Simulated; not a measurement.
**Reading a saddle point**

A first-order saddle point of C₃H₁₁NO₂Si, closed shell, PBE0-D4/def2-TZVP, with one imaginary mode of 1340i cm⁻¹:

Si1  (0.768, -0.852, 0.374)
N2  (-0.327, 0.560, -0.202)
C3  (-1.714, 0.227, -0.485)
C4  (0.217, 1.588, -1.072)
C5  (0.478, -0.399, 2.059)
H6  (-0.123, 0.701, 1.004)
O7  (2.250, -0.501, -0.235)
O8  (0.192, -2.181, -0.420)
H9  (-2.325, 1.134, -0.505)
H10  (-1.812, -0.291, -1.443)
H11  (-2.101, -0.428, 0.298)
H12  (0.274, 1.241, -2.109)
H13  (-0.413, 2.482, -1.039)
H14  (1.223, 1.850, -0.745)
H15  (1.313, -0.320, 2.750)
H16  (-0.412, -0.806, 2.542)
H17  (2.562, -1.092, -0.921)
H18  (-0.052, -2.914, 0.147)
(Å)

Program: an electronic-structure code. Basis: def2-TZVPP and def2-QZVPP. Cores are frozen in the correlated methods. Extrapolation: Hartree–Fock as exp(−7.88 √X), correlation as X^−2.97.

Which contacts change along the imaginary mode, and what lies on either side? (Judge from chemistry; the calculation decides.)

Computed: The step is C₃H₁₁NO₂Si (CN(C)[Si](C)(O)O) → CH₄O₂Si ([CH2][Si]([OH])[OH]) + C₂H₇N (CNC) (still joined by a long Si–N bond), with the molecules in contact on both sides. Shortening one way: N2–H6; lengthening the same way: Si1–N2, C5–H6.
```csv
pair,one side (Å),saddle (Å),other side (Å)
N2–H6,3.28,1.23,1.02
Si1–N2,1.71,1.88,1.95
C5–H6,1.09,1.64,3.23
```

Which side is lower, and how far does the saddle lie above each? (Judge from chemistry; the value comes from the calculation.)

Computed: The side with Si1–N2, C5–H6 short is lower by 195.3 kJ/mol; the saddle lies 270.6 kJ/mol above it and 75.3 kJ/mol above the other (CCSD(T) at an estimated basis limit (MP2 extrapolated from triple and quadruple zeta, plus CCSD(T) − MP2 in triple zeta); electronic energies).

No T1 diagnostic of these runs exceeds 0.012.

Labels in which every atom is bracketed show which atoms are joined, not bond orders.

For scale, one of the runs: CCSD(T)/def2-TZVPP, 382 basis functions, launched by `dft run in.yaml --threads 2 --pin off --events-out ev --progress --plain --max-ram 20480MiB --backend cuda --devices 0, --max-vram 18GiB`. The run took 15 s on 2 CPU threads of an AMD EPYC 7R13 and a share of one NVIDIA H100 (shared host), with 0.88 GiB of host memory at its peak.
